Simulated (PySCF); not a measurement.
Compound: C6H9N.
Cartesian coordinates in Å at the PBE0-D3(BJ)/def2-SVP level; atoms count from 1:
```xyz
16
C6H9N angstrom
N      2.094   -0.796   -0.361
C      0.733   -0.304   -0.458
C     -0.235   -1.308    0.110
C     -1.467   -0.936    0.496
C     -1.875    0.467    0.432
C     -0.956    1.433    0.266
C      0.500    1.076    0.167
H      2.738   -0.143   -0.803
H      2.369   -0.849    0.620
H      0.497   -0.227   -1.541
H      0.084   -2.354    0.119
H     -2.186   -1.681    0.847
H     -2.931    0.718    0.557
H     -1.248    2.487    0.271
H      0.931    1.074    1.191
H      1.061    1.839   -0.396
```

Method: core-valence-separated Tamm–Dancoff BHandHLYP/aug-pcX-1 (pcseg-1 on H) in PySCF, non-relativistic, gas phase, PBE0-D3(BJ)/def2-SVP geometry. BHandHLYP without relativity tends to put these K edges a few eV too low, so spacings mean more than positions.

The lowest roots of each edge with f over 0.003 (five at most, numbered afresh; weaker and dark ones are left out), with transition dipoles (au) in the frame of the coordinates:

```json
{"root": "1", "edge": "C", "E (eV)": "282.20", "f": "0.0565", "μx": "0.0330", "μy": "0.0124", "μz": "0.0833"}
{"root": "2", "edge": "C", "E (eV)": "282.33", "f": "0.0569", "μx": "-0.0093", "μy": "-0.0025", "μz": "-0.0902"}
{"root": "3", "edge": "C", "E (eV)": "282.64", "f": "0.0088", "μx": "0.0210", "μy": "0.0081", "μz": "0.0277"}
{"root": "4", "edge": "C", "E (eV)": "282.67", "f": "0.0923", "μx": "-0.0220", "μy": "-0.0098", "μz": "-0.1129"}
{"root": "5", "edge": "C", "E (eV)": "285.53", "f": "0.0177", "μx": "0.0331", "μy": "0.0363", "μz": "0.0104"}
{"root": "6", "edge": "N", "E (eV)": "399.18", "f": "0.0129", "μx": "-0.0279", "μy": "-0.0197", "μz": "-0.0122"}
{"root": "7", "edge": "N", "E (eV)": "399.96", "f": "0.0070", "μx": "-0.0234", "μy": "0.0055", "μz": "-0.0118"}
{"root": "8", "edge": "N", "E (eV)": "400.14", "f": "0.0326", "μx": "0.0119", "μy": "0.0234", "μz": "-0.0513"}
{"root": "9", "edge": "N", "E (eV)": "401.17", "f": "0.0075", "μx": "-0.0030", "μy": "0.0272", "μz": "0.0042"}
{"root": "10", "edge": "N", "E (eV)": "401.68", "f": "0.0052", "μx": "-0.0094", "μy": "0.0016", "μz": "0.0208"}
```

**Question.** Molecules are fixed in this frame and the field points along x. What effective strengths 3 f cos²θ do the roots have (θ between field and μ)?

**Answer.** root 1 (C3): 0.023, root 2 (C6): 0.002, root 3 (C4 + C5): 0.009, root 4 (C4 + C5): 0.010, root 5 (C7): 0.023, root 6 (N1): 0.023, root 7 (N1): 0.016, root 8 (N1): 0.004, root 9 (N1): 0.000, root 10 (N1): 0.003. Averaged over all orientations cos²θ is 1/3, which gives f back.

One conformer stands for the species.

Cost: the PySCF run behind this (16 atoms in its input) took 68 s of wall time on one thread (processor not recorded).
